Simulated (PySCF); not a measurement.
PySCF input for C₄H₁₀BN, SMILES C1(CB(C1)N)C, ωB97X/def2-TZVP. Geometry optimised at B3LYP-D3(BJ)/def2-SVP. The structure was generated by enumeration, and PubChem lists no compound with its InChIKey, so it may never have been made. Other conformers were not sampled.

```python
import numpy as np
from pyscf import gto, scf, dft, lo
from pyscf.data import radii
from pyscf.prop.polarizability import rks as pol

mol = gto.M(
    atom='''
    C    -2.37183970   -0.12662952    0.00000000
    C    -0.94812333    0.41102248    0.00000000
    C     0.01284867   -0.07203069   -1.13915604
    B     1.12224814   -0.11514032   -0.00000000
    N     2.50845647   -0.00158482   -0.00000000
    C     0.01284868   -0.07203069    1.13915605
    H    -2.92921873    0.20600562   -0.89203875
    H    -2.92921871    0.20600563    0.89203876
    H    -2.36949661   -1.23031745   -0.00000000
    H    -0.97338418    1.51474482    0.00000000
    H    -0.27391965   -1.08597132   -1.47284252
    H     0.11225173    0.56685076   -2.03125211
    H     3.05990603    0.04330419   -0.84923774
    H     3.05990605    0.04330420    0.84923774
    H     0.11225175    0.56685074    2.03125210
    H    -0.27391963   -1.08597133    1.47284253
    ''',
    basis='def2-TZVP',
    charge=0,
    spin=0,
    symmetry=True,
    max_memory=1600,
    verbose=4,
)
mf = dft.RKS(mol, xc='wb97x').density_fit(auxbasis='def2-universal-jkfit')
mf.grids.level = 3
mf.conv_tol = 1e-10
mf.max_cycle = 100
mf.kernel()
mf.analyze()

# [left out here: the lines that compute and print the populations, bond orders and multipoles]
```

Log of the run:

```
PySCF version 2.14.0

[INPUT] verbose = 4
[INPUT] num. atoms = 16
[INPUT] num. electrons = 46
[INPUT] charge = 0
[INPUT] spin (= nelec alpha-beta = 2S) = 0
[INPUT] symmetry True subgroup None
[INPUT] Mole.unit = angstrom
[INPUT] Symbol           X                Y                Z      unit          X                Y                Z       unit  Magmom
[INPUT]  1 C     -2.371839700000  -0.126629520000   0.000000000000 AA   -4.482127444371  -0.239295112085   0.000000000000 Bohr   0.0
[INPUT]  2 C     -0.948123330000   0.411022480000   0.000000000000 AA   -1.791693426011   0.776719918240   0.000000000000 Bohr   0.0
[INPUT]  3 C      0.012848670000  -0.072030690000  -1.139156040000 AA    0.024280467365  -0.136118276663  -2.152692928744 Bohr   0.0
[INPUT]  4 B      1.122248140000  -0.115140320000   0.000000000000 AA    2.120741628403  -0.217583670695   0.000000000000 Bohr   0.0
[INPUT]  5 N      2.508456470000  -0.001584820000   0.000000000000 AA    4.740295723693  -0.002994875757   0.000000000000 Bohr   0.0
[INPUT]  6 C      0.012848680000  -0.072030690000   1.139156050000 AA    0.024280486262  -0.136118276663   2.152692947641 Bohr   0.0
[INPUT]  7 H     -2.929218730000   0.206005620000  -0.892038750000 AA   -5.535421158646   0.389294201921  -1.685708929999 Bohr   0.0
[INPUT]  8 H     -2.929218710000   0.206005630000   0.892038760000 AA   -5.535421120852   0.389294220818   1.685708948897 Bohr   0.0
[INPUT]  9 H     -2.369496610000  -1.230317450000   0.000000000000 AA   -4.477699645985  -2.324963026773   0.000000000000 Bohr   0.0
[INPUT] 10 H     -0.973384180000   1.514744820000   0.000000000000 AA   -1.839429514184   2.862452858404   0.000000000000 Bohr   0.0
[INPUT] 11 H     -0.273919650000  -1.085971320000  -1.472842520000 AA   -0.517633118637  -2.052188373932  -2.783268987414 Bohr   0.0
[INPUT] 12 H      0.112251730000   0.566850760000  -2.031252110000 AA    0.212125026709   1.071192689902  -3.838510177845 Bohr   0.0
[...]
pop of  0 C 3dx2-y2       0.00125
pop of  0 C 4dxy          0.00013
pop of  0 C 4dyz          0.00004
pop of  0 C 4dz^2         0.00009
pop of  0 C 4dxz          0.00027
pop of  0 C 4dx2-y2       0.00023
pop of  0 C 4f-3          0.00062
pop of  0 C 4f-2          0.00004
pop of  0 C 4f-1          0.00039
pop of  0 C 4f+0          0.00001
pop of  0 C 4f+1          0.00081
pop of  0 C 4f+2          0.00002
pop of  0 C 4f+3          0.00003
pop of  1 C 1s            1.99992
pop of  1 C 2s            0.98183
pop of  1 C 3s            0.00180
pop of  1 C 4s            0.00030
pop of  1 C 5s            0.00003
pop of  1 C 2px           0.95642
pop of  1 C 2py           1.06995
pop of  1 C 2pz           1.00524
pop of  1 C 3px           0.00214
pop of  1 C 3py           0.00185
pop of  1 C 3pz           0.00159
pop of  1 C 4px           0.00011
pop of  1 C 4py           0.00024
pop of  1 C 4pz           0.00010
pop of  1 C 3dxy          0.00085
pop of  1 C 3dyz          0.00039
pop of  1 C 3dz^2         0.00113
pop of  1 C 3dxz          0.00108
pop of  1 C 3dx2-y2       0.00132
pop of  1 C 4dxy          0.00023
pop of  1 C 4dyz          0.00006
pop of  1 C 4dz^2         0.00028
pop of  1 C 4dxz          0.00031
pop of  1 C 4dx2-y2       0.00045
pop of  1 C 4f-3          0.00065
pop of  1 C 4f-2          0.00005
pop of  1 C 4f-1          0.00023
pop of  1 C 4f+0          0.00004
pop of  1 C 4f+1          0.00039
pop of  1 C 4f+2          0.00001
pop of  1 C 4f+3          0.00010
pop of  2 C 1s            1.99991
pop of  2 C 2s            1.01365
pop of  2 C 3s            0.00145
pop of  2 C 4s            0.00082
pop of  2 C 5s            0.00004
pop of  2 C 2px           1.15621
pop of  2 C 2py           1.09141
pop of  2 C 2pz           1.07251
pop of  2 C 3px           0.00161
pop of  2 C 3py           0.00127
pop of  2 C 3pz           0.00235
pop of  2 C 4px           0.00036
pop of  2 C 4py           0.00017
pop of  2 C 4pz           0.00027
pop of  2 C 3dxy          0.00026
pop of  2 C 3dyz          0.00070
pop of  2 C 3dz^2         0.00108
pop of  2 C 3dxz          0.00083
pop of  2 C 3dx2-y2       0.00105
pop of  2 C 4dxy          0.00012
pop of  2 C 4dyz          0.00048
pop of  2 C 4dz^2         0.00018
pop of  2 C 4dxz          0.00024
pop of  2 C 4dx2-y2       0.00031
pop of  2 C 4f-3          0.00008
pop of  2 C 4f-2          0.00019
pop of  2 C 4f-1          0.00041
pop of  2 C 4f+0          0.00012
pop of  2 C 4f+1          0.00007
pop of  2 C 4f+2          0.00067
pop of  2 C 4f+3          0.00010
pop of  3 B 1s            1.99971
pop of  3 B 2s            0.77014
pop of  3 B 3s            0.00359
pop of  3 B 4s            0.00024
pop of  3 B 5s            0.00069
pop of  3 B 2px           0.74233
pop of  3 B 2py           0.41490
pop of  3 B 2pz           0.83713
pop of  3 B 3px           0.00536
pop of  3 B 3py           0.00240
pop of  3 B 3pz           0.00517
pop of  3 B 4px           0.00143
pop of  3 B 4py           0.00069
pop of  3 B 4pz           0.00029
pop of  3 B 3dxy          0.00287
pop of  3 B 3dyz          0.00011
pop of  3 B 3dz^2         0.00109
pop of  3 B 3dxz          0.00154
pop of  3 B 3dx2-y2       0.00148
pop of  3 B 4dxy          0.00008
pop of  3 B 4dyz          0.00008
pop of  3 B 4dz^2         0.00053
pop of  3 B 4dxz          0.00040
pop of  3 B 4dx2-y2       0.00019
pop of  3 B 4f-3          0.00030
pop of  3 B 4f-2          0.00004
pop of  3 B 4f-1          0.00005
pop of  3 B 4f+0          0.00008
pop of  3 B 4f+1          0.00027
pop of  3 B 4f+2          0.00022
pop of  3 B 4f+3          0.00128
pop of  4 N 1s            1.99993
pop of  4 N 2s            1.22377
pop of  4 N 3s            0.00185
pop of  4 N 4s            0.00097
pop of  4 N 5s            0.00002
pop of  4 N 2px           1.32109
pop of  4 N 2py           1.64856
pop of  4 N 2pz           1.22876
pop of  4 N 3px           0.00111
pop of  4 N 3py           0.01367
pop of  4 N 3pz           0.00194
pop of  4 N 4px           0.00035
pop of  4 N 4py           0.00038
pop of  4 N 4pz           0.00080
pop of  4 N 3dxy          0.00008
pop of  4 N 3dyz          0.00002
pop of  4 N 3dz^2         0.00122
pop of  4 N 3dxz          0.00129
pop of  4 N 3dx2-y2       0.00226
pop of  4 N 4dxy          0.00009
pop of  4 N 4dyz          0.00001
pop of  4 N 4dz^2         0.00001
pop of  4 N 4dxz          0.00026
pop of  4 N 4dx2-y2       0.00022
pop of  4 N 4f-3          0.00025
pop of  4 N 4f-2          0.00001
pop of  4 N 4f-1          0.00009
pop of  4 N 4f+0          0.00005
pop of  4 N 4f+1          0.00106
pop of  4 N 4f+2          0.00039
pop of  4 N 4f+3          0.00046
pop of  5 C 1s            1.99991
pop of  5 C 2s            1.01365
pop of  5 C 3s            0.00145
pop of  5 C 4s            0.00082
pop of  5 C 5s            0.00004
pop of  5 C 2px           1.15621
pop of  5 C 2py           1.09141
pop of  5 C 2pz           1.07251
pop of  5 C 3px           0.00161
pop of  5 C 3py           0.00127
pop of  5 C 3pz           0.00235
pop of  5 C 4px           0.00036
pop of  5 C 4py           0.00017
pop of  5 C 4pz           0.00027
pop of  5 C 3dxy          0.00026
pop of  5 C 3dyz          0.00070
pop of  5 C 3dz^2         0.00108
pop of  5 C 3dxz          0.00083
pop of  5 C 3dx2-y2       0.00105
pop of  5 C 4dxy          0.00012
pop of  5 C 4dyz          0.00048
pop of  5 C 4dz^2         0.00018
pop of  5 C 4dxz          0.00024
pop of  5 C 4dx2-y2       0.00031
pop of  5 C 4f-3          0.00008
pop of  5 C 4f-2          0.00019
pop of  5 C 4f-1          0.00041
pop of  5 C 4f+0          0.00012
pop of  5 C 4f+1          0.00007
pop of  5 C 4f+2          0.00067
pop of  5 C 4f+3          0.00010
pop of  6 H 1s            0.89033
pop of  6 H 2s            0.00346
pop of  6 H 3s            0.00201
pop of  6 H 2px           0.00024
pop of  6 H 2py           0.00010
pop of  6 H 2pz           0.00053
pop of  7 H 1s            0.89033
pop of  7 H 2s            0.00346
pop of  7 H 3s            0.00201
pop of  7 H 2px           0.00024
pop of  7 H 2py           0.00010
pop of  7 H 2pz           0.00053
pop of  8 H 1s            0.89654
pop of  8 H 2s            0.00308
pop of  8 H 3s            0.00197
pop of  8 H 2px           0.00003
pop of  8 H 2py           0.00082
pop of  8 H 2pz           0.00004
pop of  9 H 1s            0.90335
pop of  9 H 2s            0.00340
pop of  9 H 3s            0.00202
pop of  9 H 2px           0.00012
pop of  9 H 2py           0.00084
pop of  9 H 2pz           0.00011
pop of  10 H 1s           0.88464
pop of  10 H 2s           0.00309
pop of  10 H 3s           0.00191
pop of  10 H 2px          0.00020
pop of  10 H 2py          0.00060
pop of  10 H 2pz          0.00020
pop of  11 H 1s           0.89258
pop of  11 H 2s           0.00334
pop of  11 H 3s           0.00191
pop of  11 H 2px          0.00012
pop of  11 H 2py          0.00028
pop of  11 H 2pz          0.00049
pop of  12 H 1s           0.74846
pop of  12 H 2s           0.00590
pop of  12 H 3s           0.00407
pop of  12 H 2px          0.00020
pop of  12 H 2py          0.00126
pop of  12 H 2pz          0.00052
pop of  13 H 1s           0.74846
pop of  13 H 2s           0.00590
pop of  13 H 3s           0.00407
pop of  13 H 2px          0.00020
pop of  13 H 2py          0.00126
pop of  13 H 2pz          0.00052
pop of  14 H 1s           0.89258
pop of  14 H 2s           0.00334
pop of  14 H 3s           0.00191
pop of  14 H 2px          0.00012
pop of  14 H 2py          0.00028
pop of  14 H 2pz          0.00049
pop of  15 H 1s           0.88464
pop of  15 H 2s           0.00309
pop of  15 H 3s           0.00191
pop of  15 H 2px          0.00020
pop of  15 H 2py          0.00060
pop of  15 H 2pz          0.00020
 [note: PySCF takes these on meta-Lowdin orbitals]
 ** Mulliken atomic charges  **
charge of    0C =     -0.32216
charge of    1C =     -0.02911
charge of    2C =     -0.34892
charge of    3B =      0.20530
charge of    4N =     -0.45099
charge of    5C =     -0.34892
charge of    6H =      0.10332
charge of    7H =      0.10332
charge of    8H =      0.09754
charge of    9H =      0.09016
charge of   10H =      0.10935
charge of   11H =      0.10128
charge of   12H =      0.23959
charge of   13H =      0.23959
charge of   14H =      0.10128
charge of   15H =      0.10935
Dipole moment(X, Y, Z, Debye):  1.63439,  0.15604, -0.00000
Mulliken charges [-0.3596  0.0054 -0.3624  0.2673 -0.505  -0.3624  0.1129  0.1129  0.0976
  0.0819  0.105   0.1062  0.2446  0.2446  0.1062  0.105 ] spin [0. 0. 0. 0. 0. 0. 0. 0. 0. 0. 0. 0. 0. 0. 0. 0.]
lowdin charges [-0.2978 -0.2284 -0.1641 -0.654   0.0555 -0.1641  0.12    0.12    0.119
  0.1501  0.1543  0.1346  0.183   0.183   0.1346  0.1543] spin [0. 0. 0. 0. 0. 0. 0. 0. 0. 0. 0. 0. 0. 0. 0. 0.]
meta_lowdin charges [-0.3222 -0.0291 -0.3489  0.2053 -0.451  -0.3489  0.1033  0.1033  0.0975
  0.0902  0.1094  0.1013  0.2396  0.2396  0.1013  0.1094] spin [0. 0. 0. 0. 0. 0. 0. 0. 0. 0. 0. 0. 0. 0. 0. 0.]
IAO charges [-0.4035 -0.0653 -0.4307  0.2997 -0.558  -0.4307  0.1317  0.1317  0.1249
  0.1188  0.137   0.1297  0.274   0.274   0.1297  0.137 ] spin [0. 0. 0. 0. 0. 0. 0. 0. 0. 0. 0. 0. 0. 0. 0. 0.]
bond order C1-C2: Mayer 0.956, Wiberg (Lowdin) 1.257
bond order C1-C3: Mayer 0.011, Wiberg (Lowdin) 0.119
bond order C2-C3: Mayer 0.946, Wiberg (Lowdin) 1.070
bond order C2-B4: Mayer -0.007, Wiberg (Lowdin) 0.410
bond order C3-B4: Mayer 1.001, Wiberg (Lowdin) 1.156
bond order C3-N5: Mayer -0.010, Wiberg (Lowdin) 0.100
bond order B4-N5: Mayer 1.411, Wiberg (Lowdin) 1.872
bond order C1-C6: Mayer 0.011, Wiberg (Lowdin) 0.119
bond order C2-C6: Mayer 0.946, Wiberg (Lowdin) 1.070
bond order C3-C6: Mayer -0.020, Wiberg (Lowdin) 0.226
bond order B4-C6: Mayer 1.001, Wiberg (Lowdin) 1.156
bond order N5-C6: Mayer -0.010, Wiberg (Lowdin) 0.100
bond order C1-H7: Mayer 0.984, Wiberg (Lowdin) 0.905
bond order C1-H8: Mayer 0.984, Wiberg (Lowdin) 0.905
bond order C1-H9: Mayer 0.975, Wiberg (Lowdin) 0.901
bond order C2-H10: Mayer 0.978, Wiberg (Lowdin) 0.801
bond order C3-H11: Mayer 0.947, Wiberg (Lowdin) 0.817
bond order B4-H11: Mayer 0.021, Wiberg (Lowdin) 0.110
bond order C3-H12: Mayer 0.966, Wiberg (Lowdin) 0.855
bond order B4-H13: Mayer 0.019, Wiberg (Lowdin) 0.135
bond order N5-H13: Mayer 0.913, Wiberg (Lowdin) 0.895
bond order B4-H14: Mayer 0.019, Wiberg (Lowdin) 0.135
bond order N5-H14: Mayer 0.913, Wiberg (Lowdin) 0.895
bond order C6-H15: Mayer 0.966, Wiberg (Lowdin) 0.855
bond order B4-H16: Mayer 0.021, Wiberg (Lowdin) 0.110
bond order C6-H16: Mayer 0.947, Wiberg (Lowdin) 0.817
dipole / D [ 1.6344  0.156  -0.    ] traceless quadrupole (Buckingham) / D A [[ 5.8336  0.4847  0.    ]
 [ 0.4847 -3.7174 -0.    ]
 [ 0.     -0.     -2.1162]]
ESP charges [-0.7084  0.514  -0.5949  0.6906 -1.1855 -0.5949  0.1601  0.1601  0.1727
 -0.0162  0.1336  0.1208  0.4469  0.4469  0.1208  0.1336]
Isotropic polarizability 68.2714914823
Polarizability anisotropy 21.0277845973
```

The run converged.

Cost: very roughly 2.7 core-minutes.
